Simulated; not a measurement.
Reactions of `C[BH][SnH2][AlH2]`.

Program: an electronic-structure code. Geometries: PBE0-D4/def2-TZVP. ΔE: electronic, gas phase. CCSD(T)/CBS adds triple-zeta CCSD(T) − MP2 to the extrapolated MP2 energy (def2 sets, frozen cores). This one scheme is used for every species, atoms too. For atomizations the MP2-based limit and the directly extrapolated one differ by several kJ/mol either way, and by 10 to 25 for some Ge, Se and Sn compounds, so smaller differences from it don't rank the levels. Functionals use def2-TZVPP. Open shells (•) are unrestricted, without spin–orbit coupling. Spin–orbit coupling would lower the free atoms: a little for Al, B, C; strongly for Sn. def2 core potentials past Kr. For Ga, Sn outer-core shells are correlated without core-valence functions, so the limit isn't a true one: a few kJ/mol of doubt a bond, and 10 to 20 or more in all where bonds break to atoms. Scalar relativity is left out up to krypton. Each species was taken in one conformer, which may not be the lowest.

```csv
reaction,PBE0-D4 (eV),MP2/CBS(def2) (eV),r2SCAN-D4 (eV)
`C[BH][SnH2][AlH2]` + `[GaH3]` → `C[BH][SnH2][GaH2]` + `[AlH3]`,-0.09,-0.17,-0.09
`C[BH][SnH2][AlH2]` + HCl → `C[BH][SnH2][Cl]` + `[AlH3]`,-0.39,-0.48,-0.45
`C[BH][SnH2][AlH2]` + H₂O → `[OH][SnH2][AlH2]` + `BC`,-0.01,-0.07,-0.11
`C[BH][SnH2][AlH2]` + CH₄ → `[CH3][SnH2][AlH2]` + `BC`,0.34,0.27,0.34
`C[BH][SnH2][AlH2]` → Al• + B• + C• + 8 H• + Sn•,36.61,36.60,36.90
```

Give the CCSD(T)/CBS values in the same order. (An estimate is asked.)

Computed: -0.14, -0.45, -0.07, 0.28, 36.86 eV.

Largest T1 diagnostic: 0.018, for Al•.

Wall-clock times of runs on species here (2 to 12 atoms): PBE0-D4/def2-TZVPP single point (11 runs), 0.2 to 12 s each on 2 to 4 threads, plus one NVIDIA H100 GPU for one of the runs; PBE0-D4/def2-TZVP vibrational analysis (11 runs), 0.8 s to 3.1 min each on 2 to 4 threads, plus one NVIDIA H100 GPU for one of the runs. They ran on various AMD EPYC, Arm Neoverse and Intel Xeon processors (where recorded). Some hosts and some GPUs were shared with other jobs. The program was a development build.
